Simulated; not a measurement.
Reactions of CH₃BO, SMILES `BC=O`.

Computed with an electronic-structure code on PBE0-D4/def2-TZVP structures; ΔE is electronic, products minus reactants. CBS: MP2 limit from def2 TZ/QZ plus the TZ coupled-cluster correction, frozen cores. This one scheme is used for every species. DFT in def2-TZVPP. def2 core potentials past Kr. For Ga, Ge, Sn outer-core shells are correlated without core-valence functions, which leaves a few kJ/mol of doubt a bond. Scalar relativity is left out up to krypton. Each species was taken in one conformer, which may not be the lowest.

```tsv
reaction	PBE0-D4 (kJ/mol)	B2PLYP (kJ/mol)
`BC=O` + `[CH3][ZnH]` → `O=C[CH2][ZnH]` + BH₃	-10	-9
`BC=O` + `F[SiH](Cl)O[SiH3]` → `B[Si](F)(Cl)O[SiH3]` + `C=O`	17	23
`BC=O` + `[AlH2][CH]([AlH2])[GeH3]` → `O=C[BH][GeH3]` + `[AlH2][CH2][AlH2]`	-2	1
`BC=O` + `O[SiH2][GeH2][F]` → `BO[SiH2][GeH2][F]` + `C=O`	-135	-143
`BC=O` + `[CH3][Zn][S][SiH3]` → `[BH2][Zn][S][SiH3]` + `CC=O`	1	7
`BC=O` + `N=CO` → `BN=CO` + `C=O`	-116	-116
`BC=O` + `OC(F)(F)F` → `O=COC(F)(F)F` + BH₃	2	0
`BC=O` + `O=C=[N][SnH2][Cl]` → `O=CBCl` + `O=C=[N][SnH3]`	-3	-2
`BC=O` + `[ZnH][S][GaH2]` → `B[S][ZnH]` + `O=[CH][GaH2]`	37	38
`BC=O` + `OB(S)Cl` → `BSB(O)Cl` + `C=O`	-80	-78
```

(1) Give the CCSD(T)/CBS values in the same order. (Best estimate.)

Largest T1 diagnostic: 0.021, for `BC=O`.

Results:

(1) The program gave: -10, 18, 7, -142, 4, -111, 2, 1, 39, -83 kJ/mol.

Wall times of runs on species here (4 to 12 atoms): PBE0-D4/def2-TZVPP single point (27 runs), 0.35 to 5.5 s each; PBE0-D4/def2-TZVP vibrational analysis (23 runs), 3.5 s to 3 min each. They ran on 2 to 4 threads of various AMD EPYC, Arm Neoverse and Intel Xeon processors (where recorded). Some hosts were shared, so the times are rough. The program was a development build.
